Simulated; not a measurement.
The same group exchange along the group F, Cl, Br.

Computed with an electronic-structure code on PBE0-D4/def2-TZVP structures; ΔE is electronic, products minus reactants. CCSD(T)/CBS is the MP2 limit (def2-TZVPP, def2-QZVPP) plus CCSD(T) − MP2 in def2-TZVPP, frozen cores. This one scheme is used for every species. For Br, Ga outer-core shells are correlated without core-valence functions, which leaves a few kJ/mol of doubt a bond. Scalar relativity is left out up to krypton. Each species was taken in one conformer, which may not be the lowest.

(1) Order these by ΔE at CCSD(T)/CBS, lowest first. (Best estimate.)
A. `[OH][GaH][F]` + dimethyl ether → `CO[CH2][GaH][OH]` + H–F
B. `[OH][GaH][Br]` + dimethyl ether → `CO[CH2][GaH][OH]` + HBr
C. `[OH][GaH][Cl]` + dimethyl ether → `CO[CH2][GaH][OH]` + HCl

Largest T1 diagnostic: 0.015, for `[OH][GaH][F]`.

## Answers

(1) A (+1.12 eV), C (+1.54 eV), B (+1.66 eV).

Wall-clock times of runs on species here: PBE0-D4/def2-TZVP vibrational analysis (7 runs), 1.2 s to 2 min each. They ran on 2 to 4 threads of AMD EPYC 7R13 or Arm Neoverse V1 (where recorded). Some shared hosts; development build.
